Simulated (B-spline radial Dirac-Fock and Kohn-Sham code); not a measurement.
## Form factor and incoherent scattering function of La³⁷⁺

System: the La³⁷⁺ ion, configuration [Ar] 3d2.

Method: Dirac-Fock orbitals of the configuration average with a finite nucleus. Computed with an atomic code on a B-spline grid. f₀ is the Fourier transform of the spherical electron density, S the Waller-Hartree incoherent function, and s = sin θ/λ.

```
s (Å⁻¹)      f₀       S
      0  20.000   0.000
   0.08  19.960   0.040
   0.09  19.950   0.051
   0.12  19.911   0.090
   0.14  19.879   0.123
   0.18  19.801   0.202
   0.22  19.704   0.300
   0.28  19.523   0.480
   0.34  19.303   0.700
   0.42  18.951   1.046
   0.53  18.369   1.611
   0.65  17.624   2.317
   0.81  16.496   3.355
      1  15.039   4.645
   1.24  13.167   6.236
   1.54  11.012   8.021
    1.9   8.934   9.790
   2.36   7.147  11.519
   2.92   5.901  13.059
   3.63   4.922  14.505
   4.49   3.908  15.827
   5.57   2.805  16.991
    6.9   1.916  17.873
```

f₀ starts at the number of electrons, 20, and has fallen to half at s ≈ 1.72 Å⁻¹. The sum of ⟨r²⟩ over the electrons is 0.8403 bohr².
